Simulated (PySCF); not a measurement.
B(AsH2)2(OH) (As2BH5O), SMILES OB([AsH2])[AsH2]. Atoms are numbered in the order given.

```xyz
9

B      0.6537    -0.2752     0.0708
As    -0.9324    -1.0490     1.1431
H     -0.5298    -2.5176     0.9630
H     -1.8751    -1.0592    -0.0563
As     0.3575     1.3046    -1.2113
H      1.5069     2.1460    -0.6605
H     -0.6977     1.9821    -0.3395
O      1.9114    -0.7573     0.1609
H      2.0084    -1.5520     0.7033
```

Coordinates come from a B3LYP-D3(BJ)/def2-SVP optimisation. This is a generated structure with no PubChem entry under its InChIKey; it may be hypothetical. Other conformers were not sampled.

The numbers are results of PBE/def2-TZVP run with PySCF, not measurements.

Atomic charges (e):

| atom | IAO | meta-Löwdin | Löwdin | Mulliken |
|---|---|---|---|---|
| B1 | 0.02 | 0.05 | -1.17 | (withheld) |
| As2 | 0.04 | -0.02 | 0.34 | -0.16 |
| H3 | -0.02 | 0.00 | 0.00 | (withheld) |
| H4 | 0.00 | 0.02 | 0.02 | (withheld) |
| As5 | 0.07 | 0.00 | 0.37 | -0.14 |
| H6 | 0.00 | 0.02 | 0.01 | (withheld) |
| H7 | -0.01 | 0.01 | 0.01 | (withheld) |
| O8 | -0.47 | -0.44 | 0.22 | -0.30 |
| H9 | 0.37 | 0.35 | 0.21 | (withheld) |

**Question.** Fill in the missing entries. (An estimate is asked for; the answer gives what the named calculation found.)

**Answer.** 
- B1, Mulliken: 0.09
- H3, Mulliken: 0.04
- H4, Mulliken: 0.06
- H6, Mulliken: 0.05
- H7, Mulliken: 0.05
- H9, Mulliken: 0.32

Computed Mayer and Wiberg (Löwdin basis) orders of the bonds:
| bond | Mayer | Wiberg |
|---|---|---|
| B1–As2 | 1.09 | 1.49 |
| As2–H3 | 0.94 | 0.94 |
| As2–H4 | 0.94 | 0.94 |
| B1–As5 | 1.09 | 1.50 |
| As5–H6 | 0.94 | 0.94 |
| As5–H7 | 0.94 | 0.94 |
| B1–O8 | 1.42 | 2.11 |
| O8–H9 | 0.86 | 0.93 |
